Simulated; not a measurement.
All-electron atom: Hf IV in [Kr] 4d10 4f14 5s2 5p4 5d3 (not the ground configuration).

Calculated with a radial shooting solver on a logarithmic mesh with Libxc functionals: scalar-relativistic Kohn-Sham, TASK exchange with Perdew-Wang LDA correlation, spin-polarised, spherical densities, finite nucleus; open shells are filled with parallel spins first (spin-orbit coupling, left out, can overturn this in heavy ions); meta-GGA in the generalised Kohn-Sham scheme; Fermi nuclear charge, rms radius 5.347 fm.

Energy parts (eV):
part                       energy
total                  -410116.52
kinetic                 449192.18
electron-nucleus      -1009565.81
Hartree                 158546.78
exchange-correlation     -8289.67

Orbitals (lengths in bohr, moments of r in powers of bohr; r(90%) holds 90 % of the orbital's charge):
| orbital | occ. | eigenvalue (eV) | r(90%) |
|---|---|---|---|
| 1s up | 1 | -65393.44 | 0.0345 |
| 1s down | 1 | -65393.19 | 0.0345 |
| 2s up | 1 | -11243.57 | 0.125 |
| 2s down | 1 | -11243.21 | 0.125 |
| 2p up | 3 | -9877.256 | 0.117 |
| 2p down | 3 | -9876.844 | 0.117 |
| 3s up | 1 | -2597.608 | 0.306 |
| 3s down | 1 | -2597.526 | 0.306 |
| 3p up | 3 | -2187.974 | 0.312 |
| 3p down | 3 | -2187.848 | 0.312 |
| 3d up | 5 | -1701.145 | 0.294 |
| 3d down | 5 | -1700.901 | 0.294 |
| 4s up | 1 | -555.6180 | 0.675 |
| 4s down | 1 | -555.3403 | 0.675 |
| 4p up | 3 | -420.5142 | 0.726 |
| 4p down | 3 | -420.2327 | 0.726 |
| 4d up | 5 | -244.7977 | 0.807 |
| 4d down | 5 | -244.3661 | 0.804 |
| 4f up | 7 | -50.4020 | 1.14 |
| 4f down | 7 | -49.0139 | 1.09 |
| 5s up | 1 | -104.1852 | 1.63 |
| 5s down | 1 | -99.5691 | 1.60 |
| 5p up | 3 | -70.8672 | 1.91 |
| 5p down | 1 | -64.9096 | 1.86 |
| 5d up | 3 | -31.3568 | 2.65 |

The highest occupied level is 5d up at -31.357 eV. The spin density at the nucleus is -40.98 e/bohr^3 (1s -8.22, 2s -1.10, 3s 2.28, 4s 2.72, 5s -36.66). The density falls to 0.001 e/bohr^3 at r = 3.41 bohr. The electron density at the nucleus is 1.287e+06 e/bohr^3 (large components only).

Empty levels of this run are not shown, since the potential may be unsettled where no density lies.

The run behind this needed 0.39 s of wall time on one thread (processor not recorded).
